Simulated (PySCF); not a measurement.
# Core levels of PtCp(CN)(PH3) (SMILES N#[C][Pt+]1234(<-[PH3])<-[cH]5[cH]->1[cH]->2[cH-]->3[cH]->45)

Geometry:
| atom | x (Å) | y (Å) | z (Å) |
| --- | --- | --- | --- |
| Pt1 | 0.158 | 0.095 | -0.496 |
| C2 | 1.386 | 0.359 | 1.384 |
| C3 | 1.007 | -1.043 | 1.454 |
| C4 | -0.379 | -1.105 | 1.573 |
| C5 | -0.884 | 0.252 | 1.556 |
| C6 | 0.221 | 1.149 | 1.577 |
| H7 | 2.408 | 0.732 | 1.322 |
| H8 | 1.692 | -1.887 | 1.378 |
| H9 | -0.985 | -2.009 | 1.601 |
| H10 | -1.929 | 0.536 | 1.675 |
| H11 | 0.177 | 2.235 | 1.630 |
| C12 | 1.521 | 0.089 | -1.891 |
| N13 | 2.330 | 0.087 | -2.730 |
| P14 | -1.353 | 0.120 | -2.123 |
| H15 | -2.190 | -1.013 | -2.308 |
| H16 | -0.853 | 0.279 | -3.436 |
| H17 | -2.355 | 1.125 | -2.106 |

[PySCF 2.14.0: core levels; PBE0/pcSseg-1 (x2c-TZVPall-2c with s functions decontracted on Pt, pcSseg-1 with s functions decontracted on P), no solvent, Gaussian nuclear model, PBE0-D3(BJ)/def2-SVP geometry]

Spinor energies are not binding energies: they lack relaxation and carry the functional's self-interaction error, while the splittings of deep shells compare well with spectra.

Problem. List the spinor energies −ε of Pt1 between 25 eV and 9 keV with their spin–orbit splittings (2c X2C, spin–orbit coupling included (SNSO)).

Solution. 
| shell | −ε (eV) | splitting (eV) |
| --- | --- | --- |
| 3s | 3257.2 |  |
| 3p1/2 | 2997.7 | 380.92 |
| 3p3/2 | 2616.8 |  |
| 3d3/2 | 2186.5 | 81.83 |
| 3d5/2 | 2104.7 |  |
| 4s | 709.9 |  |
| 4p1/2 | 599.4 | 91.06 |
| 4p3/2 | 508.4 |  |
| 4d3/2 | 327.6 | 17.15 |
| 4d5/2 | 310.4 |  |
| 4f5/2 | 77.83 | 3.40 |
| 4f7/2 | 74.43 |  |
| 5s | 107.84 |  |
| 5p1/2 | 72.06 | 15.13 |
| 5p3/2 | 56.93 |  |

The PySCF run behind this (17 atoms in its input) took 11 min on one thread of Intel Xeon Platinum 8581C, with a peak memory of 2.4 GiB. The host was shared with other jobs, which can slow a run.
